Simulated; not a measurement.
Nb+, configuration [Kr] 4d4 (the NIST ground configuration). Method: scalar-relativistic Kohn-Sham, PBE, spin-unpolarised, spherical densities, finite nucleus; Fermi nuclear charge, rms radius 4.324 fm; computed with a radial shooting solver on a logarithmic mesh with Libxc functionals.

Local quantities along the radius. ELF = 1/(1 + alpha^2) is the electron localisation function; alpha = (tau - tau_W)/tau_unif compares the Pauli kinetic energy density with that of the uniform gas. tau is taken from the large components.

r (bohr)	ELF	alpha
0.001623	1.000	0.02123
0.001859	1.000	0.02138
0.00213	1.000	0.02167
0.002441	1.000	0.02211
0.002819	0.999	0.02277
0.003229	0.999	0.02360
0.0037	0.999	0.02468
0.004273	0.999	0.02616
0.004895	0.999	0.02794
0.005608	0.999	0.03020
0.006425	0.999	0.03308
0.007421	0.999	0.03703
0.008502	0.998	0.04190
0.00974	0.998	0.04833
0.01125	0.997	0.05754
0.01289	0.995	0.06955
0.01476	0.993	0.08633
0.01692	0.988	0.1104
0.01954	0.978	0.1483
0.02238	0.961	0.2028
0.02564	0.924	0.2864
0.02961	0.847	0.4247
0.03393	0.720	0.6234
0.03887	0.553	0.8993
0.04453	0.403	1.218
0.05143	0.316	1.470
0.05892	0.314	1.478
0.06751	0.386	1.262
0.07796	0.523	0.9542
0.08932	0.657	0.7233
0.1023	0.744	0.5868
0.1172	0.774	0.5405
0.1354	0.739	0.5948
0.1551	0.622	0.7803
0.1777	0.437	1.135
0.2053	0.296	1.543
0.2352	0.294	1.549
0.2694	0.422	1.171
0.3087	0.606	0.8066
0.3565	0.736	0.5983
0.4084	0.779	0.5332
0.4679	0.754	0.5716
0.5404	0.628	0.7701
0.6191	0.395	1.238
0.7093	0.211	1.932
0.8126	0.207	1.958
0.9385	0.418	1.180
1.075	0.669	0.7040
1.232	0.761	0.5604
1.423	0.736	0.5984
1.63	0.631	0.7642
1.867	0.464	1.076
2.139	0.290	1.565
2.471	0.163	2.268
2.831	0.097	3.049
3.243	0.060	3.956
3.745	0.035	5.273
4.291	0.018	7.313
4.916	0.008	11.02
5.632	0.003	18.39
6.505	0.001	36.10
7.452	0.000	78.73

On this mesh the ELF has minima near r = 0.059, 0.24, 0.81 bohr, which separate the shells, and maxima near 0.12 (0.77), 0.41 (0.78), 1.2 (0.76).

The run behind this took 0.11 s on one thread (processor not recorded).
